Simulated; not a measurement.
Question: The table gives one normalised radial function P(r) = r R(r) of Md+ in [Rn] 5f12.5 7s1.5 (r in bohr). Method: scalar-relativistic Kohn-Sham, PBE, spin-unpolarised, spherical densities, point nucleus; computed with a radial shooting solver on a logarithmic mesh with Libxc functionals.

r               P
0.0007957   0.0058
0.001096    0.0096
0.001509    0.0158
0.002062    0.0255
0.002839    0.0416
0.00391     0.0669
0.005341    0.1049
0.007356    0.1621
0.01005     0.2387
0.01384     0.3344
0.01906     0.4264
0.02604     0.4645
0.03585     0.3724
0.04898     0.0906
0.06746    -0.3426
0.0929     -0.6329
0.1269     -0.3848
0.1748      0.4073
0.2407      0.9028
0.3288      0.2591
0.4528     -1.0319
0.6186     -1.5225
0.8519     -0.9676
1.173      -0.3110
1.603      -0.0516
2.207      -0.0035
3.04       -0.0001
4.153      0.0000
5.719      0.0000
7.813      0.0000
10.76      0.0000

Which n and l does it have? It may be an empty orbital.

Answer: n = 5, l = 1: the number of nodes gives n - l - 1 = 3, the rise at small r (about r^(l+1), flatter next to the nucleus through relativity) gives l, and the extent must fit the shell. The curve is that of 5p. 5p: eigenvalue -302.61 eV, 3 radial nodes at r = 0.0526, 0.150, 0.351 bohr, <r> = 0.632 bohr, 90 % of the charge inside 0.897 bohr.

Time and hardware: the calculation behind this took 0.22 s of wall time on one thread (processor not recorded).
